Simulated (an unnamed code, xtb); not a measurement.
PBE against B3LYP (VWN5) for disilylmethane (SMILES [SiH3]C[SiH3]), multiplicity 1. Each level is taken at its own relaxed geometries (xtb for GFN2-xTB; the unnamed code for the rest; where no basis is named, def2-TZVP; correlated levels with the program's default frozen cores; DFT functionals carry a dispersion term only where D3 is named).

The structure compared is the lowest at B3LYP (VWN5) among those that both levels reach and that pass the checks made (modes over 15 cm⁻¹, clear bonding, no singlet with degenerate open orbitals and, where defined, T1 under 0.022 for singlets or 0.03 for open shells and <S²> within 0.1 of the pure value). Its geometry at PBE:

```xyz
11

Si     1.5871    -0.1324     0.1545
C      0.0001     0.4270    -0.6952
Si    -1.5872    -0.1318     0.1544
H      1.6431     0.4017     1.5512
H      1.6434    -1.6264     0.2167
H      2.7943     0.3545    -0.5853
H      0.0003     1.5276    -0.7569
H      0.0001     0.0482    -1.7303
H     -1.6438     0.4038     1.5505
H     -1.6432    -1.6258     0.2182
H     -2.7942     0.3540    -0.5865
```
Charge 0, spin multiplicity 1.

```tsv
quantity	GFN2-xTB	PBE	B3LYP (VWN5)	MP2
Cs saddle (mode on H atoms) above the C2v minimum (kcal/mol)	1.1	1.0	(withheld)	1.2
mean C–H bond (Å)	1.091	1.102	(withheld)	1.095
mean C–Si bond (Å)	1.899	1.885	(withheld)	1.875
mean Si–H bond (Å)	1.465	1.497	(withheld)	1.480
highest mode (cm⁻¹)	2976	3029	(withheld)	3130
harmonic zero-point energy (kcal/mol)	46.41	46.54	(withheld)	49.00
```

### Question
Estimate the withheld B3LYP (VWN5) values from the levels shown.

### Answer

- Cs saddle (mode on H atoms) above the C2v minimum (kcal/mol), B3LYP (VWN5): 1.1
- mean C–H bond (Å), B3LYP (VWN5): 1.095
- mean C–Si bond (Å), B3LYP (VWN5): 1.881
- mean Si–H bond (Å), B3LYP (VWN5): 1.484
- highest mode (cm⁻¹), B3LYP (VWN5): 3068
- harmonic zero-point energy (kcal/mol), B3LYP (VWN5): 48.02

PBE − B3LYP (VWN5): Cs saddle (mode on H atoms) above the C2v minimum (kcal/mol) -0.1; mean C–H bond (Å) +0.007; mean C–Si bond (Å) +0.004; mean Si–H bond (Å) +0.013; highest mode (cm⁻¹) -39; harmonic zero-point energy (kcal/mol) -1.48.

Energy differences are electronic, without zero-point terms. The ab initio and DFT runs are restricted. MP2 started from a stationary point reached with B3LYP (VWN5)/def2-TZVP. Only some starts were tried; other isomers or loose complexes may lie lower. Modes are matched by rank, not by symmetry. 

B3LYP (VWN5) is itself an approximate functional, so these are differences between two approximations. Differences are taken before rounding.
Bonds are judged by distance (1.2 times the sum of covalent radii, 1.32 for bridging hydrogen, 1.5 where pieces are held stiffly; atoms across a flat four-ring of two O, N, S or halogen bridges, and doubly bridged s-block atoms, are not joined).
